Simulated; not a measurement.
Reaction (substitution at a C–Si bond): `C[SiH2][Si](F)(F)F` + `[SH][Zn][Cl]` → `C[S][Zn][Cl]` + `F[Si](F)(F)[SiH3]`

Gas-phase electronic energies from the program, PBE0-D4/def2-TZVP geometries. CCSD(T)/CBS is the MP2 limit (def2-TZVPP, def2-QZVPP) plus CCSD(T) − MP2 in def2-TZVPP, frozen cores. Functionals use def2-TZVPP. HSE06 is defined as in plane-wave codes. Scalar relativity is left out up to krypton. Each species was taken in one conformer, which may not be the lowest.

| level | ΔE (kcal/mol) | difference from CCSD(T)/CBS |
| --- | --- | --- |
| r2SCAN-D4 | 16.2 | 0.2 |
| B97M-V | 16.6 | 0.6 |
| PBE0-D4 | 16.0 | 0.0 |
| HSE06-D4 | 16.0 | 0.0 |
| ωB97M-V | 16.5 | 0.5 |
| PBE | 15.1 | -0.9 |
| HSE06 | 15.8 | -0.2 |
| HF/def2-SVP | 16.0 | 0.0 |
| MP2/def2-SVP | 15.8 | -0.2 |
| CCSD/def2-SVP | 15.5 | -0.5 |
| CCSD(T)/def2-SVP | 15.3 | -0.7 |
| HF/def2-TZVPP | 15.6 | -0.4 |
| CCSD(T)/def2-TZVPP | 16.2 | 0.2 |
| HF/def2-QZVPP | 15.5 | -0.5 |
| MP2/def2-QZVPP | 16.2 | 0.2 |
| SCS-MP2/def2-QZVPP | 15.5 | -0.5 |
| CCSD(T)/CBS | 16.0 | 0 |

Largest T1 diagnostic among the species: 0.014.

From BLYP to BHLYP (50 % exact exchange), in def2-TZVPP and without D4, ΔE moves by +1.5 kcal/mol. At CCSD(T), def2-SVP lies −0.7 kcal/mol from the extrapolated value and def2-TZVPP +0.2 kcal/mol. Leaving LDA and LC-ωPBE aside and taking each functional with its dispersion term where it has one, the values, not all of them listed here, spread over 2.0 kcal/mol, from BLYP-D4 to r2SCAN0-D4. LDA lies +0.9 kcal/mol from PBE without D4.

CCSD(T)/CBS has its own doubt, a few kJ/mol, so smaller differences from it don't rank the levels.

Wall times of runs on species here (4 to 11 atoms): LC-wPBE/def2-TZVPP single point (2 runs), 1 to 1.7 s each; r2SCAN0-D4/def2-TZVPP single point (4 runs), 2.4 to 6.5 s each; wB97M-V/def2-TZVPP single point (4 runs), 4 to 16 s each; CCSD(T)/def2-TZVPP single point (2 runs), 2.3 to 4.2 min each. They ran on 4 threads of Arm Neoverse V2 or Intel Xeon 6975P-C (where recorded). Some hosts were shared, and the program was a development build.
